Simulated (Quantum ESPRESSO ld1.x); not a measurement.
The numbers below are computed, except where a source is named.
All-electron atom: Co III in [Ar] 3d7. Level of theory: scalar-relativistic Kohn-Sham, relativistic LDA (MacDonald-Vosko exchange, VWN5 correlation), spin-unpolarised, spherical densities, point nucleus (ld1.x of Quantum ESPRESSO 7.5).

X-ray form factor f0, the Fourier transform of the density (f0(0) = 25):

sin(theta)/lambda (1/angstrom),f0 (electrons)
0.05,24.706
0.1,23.872
0.15,22.616
0.2,21.091
0.25,19.441
0.3,17.780
0.4,14.715
0.5,12.213
0.6,10.317
0.8,7.970
1,6.739
1.25,5.758
1.5,4.913
2,3.405

Time and hardware: the run behind this took 0.74 s of wall time on one thread (processor not recorded).
